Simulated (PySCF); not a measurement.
Species: C₅H₉BO₂S.
Atom-mapped SMILES: `[CH3:1][C:2](=[S:3])[C@@H:4]1[CH2:5][CH2:6][O:7][BH:8][O:9]1`

Cartesian coordinates in Å at the PBE0-D3(BJ)/def2-SVP level; atoms count from 1:
```xyz
18
C5H9BO2S angstrom
C     -2.061    1.440   -0.147
C     -1.561    0.162    0.426
S     -2.136   -0.507    1.793
C     -0.425   -0.512   -0.316
C      0.886   -0.396    0.459
C      2.017   -0.980   -0.363
O      2.060   -0.425   -1.662
B      0.933    0.067   -2.230
O     -0.283    0.036   -1.612
H     -2.423    1.269   -1.174
H     -2.856    1.866    0.476
H     -1.230    2.158   -0.248
H     -0.689   -1.581   -0.411
H      1.085    0.668    0.674
H      0.784   -0.917    1.421
H      2.989   -0.787    0.117
H      1.905   -2.075   -0.447
H      1.001    0.557   -3.328
```

NICS = −σ at a ghost point: NICS(0) at the centroid of the ring atoms, NICS(1) 1 Å to either side along the normal of their mean plane, zz for the tensor component along that normal. Level: GIAO PBE/pcSseg-1 (PySCF, non-relativistic, gas phase) on the PBE0-D3(BJ)/def2-SVP geometry, one conformer.

Ring bond lengths (Å): C4–C5 1.528, C5–C6 1.515, C6–O7 1.413, O7–B8 1.354, B8–O9 1.364, O9–C4 1.414.

**Question.** Give the NICS values of each ring in ppm.

**Answer.** 
| ring | type | NICS(0) | NICS(1), two faces | NICS(1)zz, two faces | rms pucker (Å) | centre to ring atoms, mean (Å) |
| --- | --- | --- | --- | --- | --- | --- |
| C4–C5–C6–O7–B8–O9 | 6-membered ring with B and 2 O; formal bonds all single | -1.5 | -0.4 / -2.4 | 1.4 / 1.0 | 0.19 | 1.40 |

**Question.** What can be read from them?

**Answer.** 
- C4–C5–C6–O7–B8–O9: mean NICS(1)zz 1.2 ppm, near zero. C4, C5, C6 have four or more neighbours; no verdict on aromaticity is drawn.

**Question.** List the ring angles.

**Answer.** 
- C4–C5–C6–O7–B8–O9: C4 110.4°, C5 109.7°, C6 111.7°, O7 120.2°, B8 122.9°, O9 120.9°; sum 695.8° against 720° for a flat convex ring.

**Question.** How do the values depend on the level or the medium?

**Answer.** 
| level | NICS(0), C4–C5–C6–O7–B8–O9 | mean NICS(1)zz, C4–C5–C6–O7–B8–O9 |
| --- | --- | --- |
| PBE/pcSseg-1, gas | -1.5 | 1.2 |
| PBE0/pcSseg-1, gas | -1.7 | 1.1 |
| PBE0/pcSseg-1, IEF-PCM chloroform | -1.8 | 1.1 |

The geometry is the same throughout; the continuum's cavity takes Bondi-type radii × 1.2.

On an Arm Neoverse N1 with one thread, no GPU, on a shared host, this took 82 s of wall time and 0.77 GiB of memory at its peak. This is the whole shielding run at PBE/pcSseg-1, SCF included.
